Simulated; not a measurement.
The numbers below are computed, except where a source is named.
Charge is removed step by step from the 6d down level of neutral oganesson, starting from [Rn] 5f14 6d(up 5, down 5) 7s2 7p6. Level of theory: scalar-relativistic Kohn-Sham, SCAN, spin-polarised, spherical densities, finite nucleus; meta-GGA in the generalised Kohn-Sham scheme; Fermi nuclear charge, rms radius 6.14 fm (estimated from 0.836 A^(1/3) + 0.57 fm) (a radial shooting solver on a logarithmic mesh with Libxc functionals).

| removed (e) | E - E(0) (eV) | eigenvalue (eV) | E minus straight line (eV) |
|---|---|---|---|
| 0 | 0.000 | -36.418 | 0.000 |
| 0.25 | 9.443 | -39.214 | -1.115 |
| 0.5 | 19.605 | -42.174 | -1.511 |
| 0.75 | 30.527 | -45.272 | -1.148 |
| 1 | 42.233 | -48.481 | 0.000 |

Removing the whole electron costs 42.233 eV by Delta-SCF, against 36.418 eV from minus the eigenvalue at the starting occupation. Slater's transition state (half an electron removed) gives 42.174 eV. Integrating minus the eigenvalue over the occupation (Janak's theorem) gives 42.266 eV. In this scalar-relativistic scheme the density is built from large components alone, so the theorem holds only approximately. The mean slope of the eigenvalue, de/dn, is 12.1 eV per electron.

Cost: 5 timed runs behind this needed 0.36 to 0.43 s of wall time each (median 0.43 s), on one thread (processor not recorded).
